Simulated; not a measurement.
Q: Numerical settings for the actinium ion Ac3+, [Rn]. Method: scalar-relativistic Kohn-Sham, SCAN, spin-polarised, spherical densities, finite nucleus; meta-GGA in the generalised Kohn-Sham scheme; Fermi nuclear charge, rms radius 5.6697 fm; computed with a radial shooting solver on a logarithmic mesh with Libxc functionals. The defaults (mesh step 0.008 in ln r, mesh end at 40 bohr or more with all orbitals vanishing there, Anderson mixing 0.5 over 9 steps, residual threshold near 1e-9 with the energy settled to 1e-9 hartree or 1e-11 of itself, here a cap of 99 iterations) give E = -25694.153 hartree and 6p at -41.776 eV in 13 iterations. Run on one thread of a shared host, so times are rough (Intel(R) Xeon(R) 6975P-C): 0.25 s of CPU time, 0.25 s wall, 13 iterations on 2259 mesh points. One setting is changed at a time: mesh step in ln r 0.02; mesh step in ln r 0.003; mesh step in ln r 0.2; mesh end (bohr) 2; mesh end (bohr) 20; residual threshold 1e-05; residual threshold 0.1; mixing 0.01; linear mixing, mixing 0.5; linear mixing, mixing 1; mixing history 3; iteration cap 5. Which runs fail to converge, and which converge to a wrong energy?

A: Not converged within the cap: mesh step in ln r 0.2; linear mixing, mixing 1; iteration cap 5. Settled on a wrong energy, with an occupied level pushed above zero by the early mesh end: mesh end (bohr) 2 (+15.4 hartree). Apart from these: settings that end as converged yet miss the energy by more than 1 mhartree: mesh step in ln r 0.02 (+0.011 hartree).
